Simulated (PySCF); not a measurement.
**[Yb(C6H6)(OH)2]+ at several levels of theory**

Computed with PySCF 2.14.0 (density fitting, no spin-orbit coupling) at the geometry relaxed with BP86:

```xyz
17
[Yb(C6H6)(OH)2]+ (singlet in the valence; each metal's 4f electrons, 13 of them, lie in its core potential, out of spins and levels)
Yb    0.0000    0.0000   -0.8020
C     1.2279    0.7060    1.7261
C     0.0001    1.4126    1.7194
C    -1.2279    0.7079    1.7286
C    -1.2279   -0.7060    1.7261
C    -0.0001   -1.4126    1.7194
C     1.2279   -0.7079    1.7286
H     2.1820    1.2562    1.7343
H     0.0006    2.5148    1.7334
H    -2.1813    1.2588    1.7365
H    -2.1820   -1.2562    1.7343
H    -0.0006   -2.5148    1.7334
H     2.1813   -1.2588    1.7365
O     1.6748   -0.1525   -1.8064
H     2.4141   -0.2191   -2.4314
O    -1.6748    0.1525   -1.8064
H    -2.4141    0.2191   -2.4314
```

```csv
level,basis,state,HOMO (eV),gap (eV),charge on Yb1 (e),population of f-type functions on Yb1 (polarisation alone where 4f lies in the core),dipole about the centre of mass (D),largest force component (eV/Å)
BP86,"Yb lcecp-1-SVP with ECP59, C def2-SVP, H def2-SVP, O def2-SVP",singlet,-10.78,3.60,0.91,0.06,3.71,0.01
TPSS,the same,singlet,-10.73,3.78,0.99,0.06,3.84,0.22
B3LYP,the same,singlet,-11.92,5.39,1.01,0.06,4.00,0.37
revPBE,the same,singlet,-10.61,3.58,0.94,0.06,3.74,0.19
BP86,"Yb lcecp-1-TZVP with ECP59, C def2-TZVP, H def2-TZVP, O def2-TZVP",singlet,-10.81,3.65,1.44,0.06,4.11,0.33
```

In the lcecp rows the 4f levels are missing from HOMO and gap, and the state counts the valence alone.

Charges are Mulliken's, which hang on the basis. The relaxation used the grid (50, 194), these runs (75, 302) or, all-electron (x2c bases, spin-free X2C Hamiltonian), (99, 590).

Problem. What does BLYP with Yb lcecp-1-SVP with ECP59, C def2-SVP, H def2-SVP, O def2-SVP give here?

Solution. state singlet, HOMO (eV) -10.54, gap (eV) 3.54, charge on Yb1 (e) 0.84, population of f-type functions on Yb1 (polarisation alone where 4f lies in the core) 0.06, dipole about the centre of mass (D) 3.78, largest force component (eV/Å) 0.22. Time: 39 s on 4 threads of Intel(R) Xeon(R) Processor @ 2.50GHz (Skylake/Cascade Lake), with other jobs on the host, from an already converged density.

In the first row's basis the gap widens with exact exchange: 3.5 to 3.8 eV for BLYP, revPBE, BP86, TPSS (none); 5.4 eV for B3LYP (a fixed share).

No frequency check is given that shows the relaxed geometry to be a minimum. An lcecp potential fixes the number of 4f electrons, so in runs with it no electron can move into or out of that shell.
